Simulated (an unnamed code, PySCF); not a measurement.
C2H7O2, charge +1, singlet, at a GFN2-xTB geometry, with bond 10-4 at 1.4 times its length. Base run: CASSCF(6,4)/STO-3G (PySCF).

Input for PySCF:
```python
from pyscf import gto, scf, mcscf
import numpy

mol = gto.Mole()
mol.atom = '''
    O     0.94520509   -0.38455705   -0.86236817
    C     0.65628936    0.80398941   -0.12841284
    C    -0.77359460    0.57270939    0.38693015
    O    -0.82604897   -0.86117640    0.64184718
    H     1.89034868   -0.47085659   -1.03173312
    H     1.35514169    0.92235156    0.70454768
    H     0.70280896    1.68551196   -0.77055701
    H    -0.96952651    1.10543195    1.31720470
    H    -1.50959157    0.85203939   -0.36798880
    H     0.27587423   -1.24496459   -0.28710949
    H    -1.67963775   -1.25349252    0.38328401
'''
mol.basis = 'sto-3g'
mol.charge = 1
mol.verbose = 3
mol.build()

mf = scf.RHF(mol)
mf.kernel()
mc = mcscf.CASSCF(mf, 4, 6)
mc.fix_spin_(ss=0.0)
mc.kernel()
occ = numpy.linalg.eigvalsh(mc.fcisolver.make_rdm1(mc.ci, mc.ncas, mc.nelecas))[::-1]
ss = mc.fcisolver.spin_square(mc.ci, mc.ncas, mc.nelecas)[0]
print('natural occupations', occ.round(4), ' <S^2>', round(ss, 4))
```

Programs used: unnamed code, PySCF; a row that names a program was run with it.

Variants of this job, named by their change:

```csv
change,ΔE vs base (kcal/mol),natural occupations,<S^2> of the state,outcome
base,0.000,2.00 1.99 1.98 0.02,0.00,converged
conv_tol = 1e-5,0.001,2.00 1.99 1.98 0.02,0.00,converged
start = MP2 natural orbitals,0.000,2.00 1.99 1.98 0.02,0.00,converged
state_average = 2 states,?,-,-,converged
"active space = 2 electrons, 3 orbitals",2.68,1.98 0.02 0.00,0.00,converged
orbitals = fixed (CASCI),10.68,2.00 2.00 2.00 0.00,0.00,converged
solver = newton,-,-,-,not converged
"active space = 10 electrons, 9 orbitals",-,-,-,not converged
code = unnamed,0.011,-,-,converged
"active space = 8 electrons, 7 orbitals",?,?,0.00,converged
"active space = 4 electrons, 4 orbitals",-11.62,1.98 1.97 0.02 0.02,0.00,converged
```

### Question
Complete the blanks.

### Answer

- state_average = 2 states, ΔE vs base (kcal/mol): 8.89
- active space = 8 electrons, 7 orbitals, ΔE vs base (kcal/mol): -32.83
- active space = 8 electrons, 7 orbitals, natural occupations: 1.99 1.98 1.97 1.97 0.03 0.03 0.02

Active orbitals are taken around the Fermi level unless the row says otherwise; CASSCF can end in different local minima, and two programs can end on different orbitals. State-averaged rows give the lowest state.
